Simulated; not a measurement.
Gas-phase electronic energies from the program, PBE0-D4/def2-TZVP geometries. CCSD(T)/CBS adds triple-zeta CCSD(T) − MP2 to the extrapolated MP2 energy (def2 sets, frozen cores). This one scheme is used for every species. DFT in def2-TZVPP. B3LYP here is the variant with VWN-RPA as its local correlation; programs differ in this. def2 core potentials past Kr. For Sn outer-core shells are correlated without core-valence functions, which leaves a few kJ/mol of doubt a bond.

Reaction (formal exchange of groups at a C–C bond): `C#C[CH](Cl)[SnH3]` + CH₄ → `C[CH](Cl)[SnH3]` + acetylene

```tsv
level	ΔE (kcal/mol)
B3LYP	7.2
HF/def2-TZVPP	4.9
SCS-MP2/def2-TZVPP	5.7
CCSD/def2-TZVPP	4.7
HF/def2-QZVPP	4.8
HF/CBS(def2)	4.8
MP2/CBS(def2)	5.9
CCSD/CBS(def2)	4.3
```

**Question.** What does CCSD(T)/CBS give? (Estimate.)

**Answer.** The calculation gave: +4.6 kcal/mol. The listed levels differ from it by 2.6, 0.3, 1.1, 0.1, 0.2, 0.2, 1.3, -0.3 kcal/mol.

Largest T1 diagnostic among the species: 0.013.

From PBE to PBE0 (25 % exact exchange), in def2-TZVPP and without D4, ΔE moves by −0.8 kcal/mol.

CCSD(T)/CBS has its own doubt, a few kJ/mol and more with outer-core shells, so smaller differences from it don't rank the levels.

Wall times of runs on species here (4 to 11 atoms): PBE0-D4/def2-TZVPP single point (4 runs), 0.25 to 3.1 s each; CCSD(T)/def2-TZVPP single point (4 runs), 0.55 s to 3.1 min each. They ran on 2 to 4 threads of Arm Neoverse V2 (where recorded). Some hosts were shared, so the times are rough. The program was a development build.
